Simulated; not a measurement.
Results of a calculation; reference values are marked as such.
All-electron atom: the nobelium ion No5+ in [Hg] 5f(up 6.5, down 6.5) 6p(up 2, down 2) (fractional occupations, a model configuration).

Code: a radial shooting solver on a logarithmic mesh with Libxc functionals. Model: scalar-relativistic Kohn-Sham, r2SCAN, spin-polarised, spherical densities, finite nucleus; meta-GGA in the generalised Kohn-Sham scheme; Fermi nuclear charge, rms radius 5.9 fm (estimated from 0.836 A^(1/3) + 0.57 fm).

Energy parts (Ry):
total: -73078.4865
kinetic: 90319.1363
electron-nucleus: -188626.2581
Hartree: 26367.5152
exchange-correlation: -1138.8799

Orbitals (lengths in bohr, moments of r in powers of bohr; <r^-3> diverges for s and p1/2; r(max) is where P^2 peaks):
orbital  occ.  eigenvalue (Ry)  <r^-3>       <r^4>    r(max)
1s          2        -11036.50       -   1.106e-07  0.006631
2s          2        -2156.928       -  0.00001432   0.04083
2p          6        -1717.691   74770  0.00001474   0.03612
3s          2        -566.3687       -   0.0005031    0.1165
3p          6        -446.9032   18940   0.0006589    0.1220
3d         10        -359.2348    1884   0.0005190    0.1005
4s          2        -156.4125       -    0.009654    0.2584
4p          6        -117.4736    5260     0.01424    0.2812
4d         10        -83.88966   487.1     0.01748    0.2838
4f         14        -50.41852   112.6     0.01741    0.2425
5s          2        -39.71924       -      0.1563    0.5249
5p          6        -27.24519    1360      0.2674    0.5890
5d         10        -15.61077   107.2      0.5035    0.6542
6s          2         -9.21038       -       3.389     1.090
6p          4         -6.13329   234.8       7.707     1.310
5f         13         -4.94011   14.46       2.316    0.7768

The highest occupied level is 5f at -67.214 eV. The electron density at the nucleus is 1.636e+07 e/bohr^3 (large components only).

The calculation behind this took 0.44 s (wall time) on one thread (processor not recorded).
